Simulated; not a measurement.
The numbers below are computed, except where a source is named.
Problem. Isoelectronic series with 63 electrons, all held in the configuration [Xe] 4f7 6s2, which need not be the ground one along the series. Level of theory: Dirac Kohn-Sham, PBE, spin-unpolarised, spherical densities, finite nucleus; open shells fill j = l - 1/2 first; Fermi nuclear charge, rms radius of each element as measured or else 0.836 A^(1/3) + 0.57 fm (a radial shooting solver on a logarithmic mesh with Libxc functionals). Total energies (hartree) and mean radii <r> (bohr):

| ion | E (hartree) | 4f7/2 | 4f5/2 | 6s1/2 |
|---|---|---|---|---|
| Eu | -10851.4567 | 0.9951 | 0.9717 | 4.271 |
| Dy3+ | -12164.2068 | 0.7355 | 0.7279 | 2.806 |
| Tm6+ | -13567.2479 | 0.6215 | 0.6158 | 2.231 |
| Hf9+ | -15062.3249 | 0.5468 | 0.5419 | 1.887 |
| Re12+ | -16651.9300 | 0.4918 | 0.4872 | 1.648 |
| Pt15+ | -18338.7635 | 0.4486 | 0.4443 | 1.469 |
| Tl18+ | -20126.0514 | 0.4135 | 0.4093 | 1.328 |
| Po21+ | -22017.3429 | 0.3841 | 0.3799 | 1.213 |
| Fr24+ | -24016.6729 | 0.3590 | 0.3549 | 1.117 |
| Th27+ | -26128.9241 | 0.3373 | 0.3332 | 1.035 |
| Np30+ | -28359.9881 | 0.3182 | 0.3141 | 0.9634 |
| Cm33+ | -30715.0128 | 0.3014 | 0.2972 | 0.9009 |
| Es36+ | -33201.7959 | 0.2863 | 0.2821 | 0.8455 |
| No39+ | -35828.2444 | 0.2728 | 0.2685 | 0.7958 |
| Db42+ | -38603.8154 | 0.2605 | 0.2562 | 0.7510 |
| Rg48+ | -44650.1143 | 0.2392 | 0.2348 | 0.6728 |
| Fl51+ | -47949.3774 | 0.2298 | 0.2253 | 0.6383 |
| Ts54+ | -51458.0197 | 0.2212 | 0.2166 | 0.6064 |

Estimate the row of Hs45+.

Solution. E (hartree) -41540.9149; 4f7/2 0.2494; 4f5/2 0.2450; 6s1/2 0.7102.

Timing: 19 timed runs behind this needed 0.12 to 2.8 s of wall time each (median 0.12 s), on one thread of Arm Neoverse V2. The hosts were shared, so the times are rough.
